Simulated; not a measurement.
Relaxation of the cluster Si₂N₄ with RKS r2SCAN-D4/def2-SVP.

```sh
$ dft run in.yaml --threads 2 --pin off --events-out ev --progress --plain --max-ram 4352MiB
```

```yaml
crystal:
  periodic: [false, false, false]
  atoms:
    - {symbol: Si, position_ang: [-1.813700, 0.303150, -0.194450]}
    - {symbol: Si, position_ang: [0.655910, -1.730290, -0.065450]}
    - {symbol: N, position_ang: [-0.872720, -1.075140, -0.201360]}
    - {symbol: N, position_ang: [-0.251240, 1.515660, 0.099660]}
    - {symbol: N, position_ang: [0.758010, 0.933660, 0.172220]}
    - {symbol: N, position_ang: [1.523740, 0.052960, 0.189390]}
basis:
  gaussian: {orbitals: def2-SVP}
hamiltonian: {xc: r2scan, dispersion: d4}
scf: {omitted_lower_state_checks: [starts]}
output: {orbitals: {seedname: orbitals}}
relax: {f_tol: 0.02, max_steps: 100}
```

Hardware: 2 threads of Arm Neoverse V2 on a shared host. Wall time 18 s.

Positions (Å) and forces (eV/Å) at steps 1, 2, 3, 4, 5, 6 of 6:

```xyz
6
step=1 energy=-21699.1726 eV
Si   -1.814    0.303   -0.194   -0.247   -0.471   -0.074
Si    0.656   -1.730   -0.065   -0.403   -0.323   -0.084
N    -0.873   -1.075   -0.201    0.198    0.262    0.056
N    -0.251    1.516    0.100   -1.386    1.365   -0.051
N     0.758    0.934    0.172    0.222    0.255    0.045
N     1.524    0.053    0.189    1.616   -1.089    0.107
6
step=2 energy=-21699.2249 eV
Si   -1.824    0.295   -0.197   -0.130   -0.368   -0.049
Si    0.650   -1.740   -0.069   -0.332   -0.201   -0.060
N    -0.871   -1.072   -0.199    0.158    0.200    0.040
N    -0.260    1.531    0.099    0.023    0.331    0.032
N     0.763    0.939    0.173   -0.053   -0.041   -0.012
N     1.542    0.048    0.192    0.334    0.079    0.049
6
step=3 energy=-21699.2386 eV
Si   -1.834    0.278   -0.200   -0.087   -0.067   -0.017
Si    0.635   -1.753   -0.072   -0.049   -0.099   -0.014
N    -0.872   -1.073   -0.198    0.099    0.120    0.022
N    -0.254    1.544    0.101    0.191    0.097    0.032
N     0.771    0.948    0.175   -0.211   -0.257   -0.048
N     1.554    0.056    0.195    0.058    0.207    0.024
6
step=4 energy=-21699.2445 eV
Si   -1.839    0.273   -0.202   -0.118    0.048   -0.010
Si    0.631   -1.759   -0.073    0.070   -0.107   -0.001
N    -0.864   -1.063   -0.196   -0.045   -0.056   -0.010
N    -0.249    1.552    0.103    0.050   -0.011    0.004
N     0.759    0.934    0.173    0.063    0.079    0.014
N     1.562    0.063    0.196   -0.020    0.046    0.003
6
step=5 energy=-21699.2452 eV
Si   -1.848    0.271   -0.202    0.091   -0.068    0.005
Si    0.631   -1.768   -0.074   -0.083    0.076   -0.004
N    -0.867   -1.067   -0.197    0.019    0.025    0.005
N    -0.245    1.557    0.103   -0.036    0.004   -0.004
N     0.763    0.938    0.173   -0.002   -0.003    0.000
N     1.565    0.068    0.197    0.011   -0.034   -0.001
6
step=6 energy=-21699.2456 eV
Si   -1.844    0.271   -0.202   -0.001   -0.001    0.000
Si    0.630   -1.764   -0.074   -0.001    0.000    0.000
N    -0.867   -1.066   -0.197    0.001    0.000    0.000
N    -0.246    1.555    0.103    0.000    0.000    0.000
N     0.762    0.938    0.173    0.001    0.000    0.000
N     1.564    0.066    0.197    0.000    0.001    0.000
```

The restricted singlet is unstable towards broken spin symmetry in Hartree–Fock (as tested in another run); at r2SCAN-D4/def2-SVP this wasn't settled. The structure comes from a short search, and lower isomers may exist.
